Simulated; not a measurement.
All-electron atom: Po10+ in [Xe] 4f14 5d6.

Calculated with a radial shooting solver on a logarithmic mesh with Libxc functionals: Dirac Kohn-Sham, LDA (Slater exchange, Perdew-Wang correlation), spin-unpolarised, spherical densities, point nucleus; open shells fill j = l - 1/2 first.

Energy parts (hartree):
| part | energy |
|---|---|
| total | -22207.5631 |
| kinetic | 26100.7178 |
| electron-nucleus | -55987.7567 |
| Hartree | 8068.7958 |
| exchange-correlation | -389.3200 |

Orbitals (lengths in bohr, moments of r in powers of bohr; r(90%) holds 90 % of the orbital's charge):
| orbital | occ. | eigenvalue (hartree) | <r> | <1/r> | r(90%) |
|---|---|---|---|---|---|
| 1s1/2 | 2 | -3425.285 | 0.01554 | 105.3 | 0.0285 |
| 2s1/2 | 2 | -622.6111 | 0.06468 | 26.14 | 0.102 |
| 2p1/2 | 2 | -598.7953 | 0.05293 | 26.08 | 0.0887 |
| 2p3/2 | 4 | -508.5922 | 0.06210 | 20.52 | 0.101 |
| 3s1/2 | 2 | -155.5740 | 0.1682 | 9.573 | 0.248 |
| 3p1/2 | 2 | -144.7957 | 0.1587 | 9.482 | 0.240 |
| 3p3/2 | 4 | -124.5270 | 0.1754 | 8.023 | 0.263 |
| 3d3/2 | 4 | -106.9005 | 0.1521 | 7.927 | 0.237 |
| 3d5/2 | 6 | -102.6173 | 0.1571 | 7.608 | 0.243 |
| 4s1/2 | 2 | -40.67037 | 0.3699 | 4.080 | 0.530 |
| 4p1/2 | 2 | -35.96458 | 0.3702 | 3.971 | 0.538 |
| 4p3/2 | 4 | -30.91807 | 0.4052 | 3.464 | 0.587 |
| 4d3/2 | 4 | -23.27016 | 0.4074 | 3.274 | 0.606 |
| 4d5/2 | 6 | -22.32709 | 0.4184 | 3.162 | 0.622 |
| 4f5/2 | 6 | -12.36187 | 0.4236 | 2.848 | 0.667 |
| 4f7/2 | 8 | -12.13994 | 0.4294 | 2.805 | 0.676 |
| 5s1/2 | 2 | -12.00094 | 0.7950 | 1.758 | 1.12 |
| 5p1/2 | 2 | -10.29813 | 0.8358 | 1.650 | 1.19 |
| 5p3/2 | 4 | -9.21388 | 0.9105 | 1.476 | 1.30 |
| 5d3/2 | 4 | -6.69537 | 1.035 | 1.270 | 1.50 |
| 5d5/2 | 2 | -6.53186 | 1.059 | 1.236 | 1.53 |
| 6s1/2 | 0 | -5.13116 | 1.577 | 0.8524 | 2.19 |
| 6p1/2 | 0 | -4.53184 | 1.687 | 0.7945 | 2.35 |
| 6p3/2 | 0 | -4.22646 | 1.799 | 0.7373 | 2.50 |

The highest occupied level is 5d5/2 at -177.74 eV. For comparison, the ionisation energy in NIST's Atomic Spectra Database is 186 eV (theoretical). In exact Kohn-Sham theory the highest level is minus the ionisation energy; the functional's error, spin-orbit coupling or QED terms that a run lacks, the filling of open shells and the uncertainty of a tabulated value can all part the two. The density falls to 0.001 e/bohr^3 at r = 2.35 bohr. Summed over all electrons, <r^2> = 21.01 bohr^2, which gives a Langevin (diamagnetic) susceptibility term of -16.6 x 10^-6 cm^3/mol.

Beside tabulated values, note that spin-unpolarised runs miss the spin-polarisation part of the exchange energy of open shells.

The calculation behind this took 0.2 s of wall time on one thread (processor not recorded).
